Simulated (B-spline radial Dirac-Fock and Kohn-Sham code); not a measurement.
Auger decay of the K hole in Cm⁷⁺

System: curium as Cm⁷⁺, 1s2 2s2 2p6 3s2 3p6 3d10 4s2 4p6 4d10 4f14 5s2 5p6 5d10 5f5 6s2 6p4.

Model: a relativistic independent-particle model: LDA orbitals of the hole state, radiative multipoles to third order, Auger rates from the Coulomb interaction with a continuum orbital, Dirac-Fock energies. Program: a radial B-spline solver. Kinetic energies are configuration averages from the vacuum level; the two-hole energies are estimated from single-hole states. The rates lack the Breit term, which in heavy atoms raises K-L1L1 and K-L1L2.

| transition | kinetic energy (eV) | width (meV) | share (%) |
| --- | --- | --- | --- |
| K-L1L1 | 78713.8 | 233 | 10.5 |
| K-L1L2 | 79596.5 | 382 | 17.2 |
| K-L2L2 | 80366.4 | 22.4 | 1.0 |
| K-L1L3 | 84325.1 | 182 | 8.2 |
| K-L2L3 | 85136.1 | 393 | 17.7 |
| K-L3L3 | 89855.5 | 118 | 5.3 |
| K-L1M1 | 97109.9 | 96.2 | 4.3 |
| K-L1M2 | 97488.1 | 90.2 | 4.1 |
| K-L2M1 | 97976.0 | 63.4 | 2.9 |
| K-L1M3 | 98609.8 | 46.0 | 2.1 |
| K-L2M3 | 99481.5 | 83.7 | 3.8 |
| K-L1N1 | 101835.7 | 25.9 | 1.2 |
| K-L1N2 | 102014.5 | 24.4 | 1.1 |
| K-L1N3 | 102317.9 | 12.5 | 0.6 |
| K-L3M1 | 102665.6 | 28.9 | 1.3 |
| K-L2N1 | 102712.4 | 16.2 | 0.7 |
| K-L3M2 | 103049.7 | 70.5 | 3.2 |
| K-L2N3 | 103195.9 | 21.8 | 1.0 |
| K-L3M3 | 104175.2 | 50.5 | 2.3 |
| K-L3M4 | 104772.1 | 12.8 | 0.6 |
| K-L3N2 | 107576.5 | 17.9 | 0.8 |
| K-L3N3 | 107880.7 | 13.2 | 0.6 |
| K-M1M2 | 115735.5 | 15.2 | 0.7 |
| K-M2M3 | 117228.5 | 15.3 | 0.7 |

The listed channels hold 92 % of the non-radiative rate. Summed by principal shells, of 2.22 eV in all: KLL 60.0 %, KLM 26.1 %, KLN 6.9 %, KMM 2.7 %, KLO 1.8 %, KMN 1.4 %.

Values without a named source are computed, but for edge energies of neutral atoms, which are taken from tables.
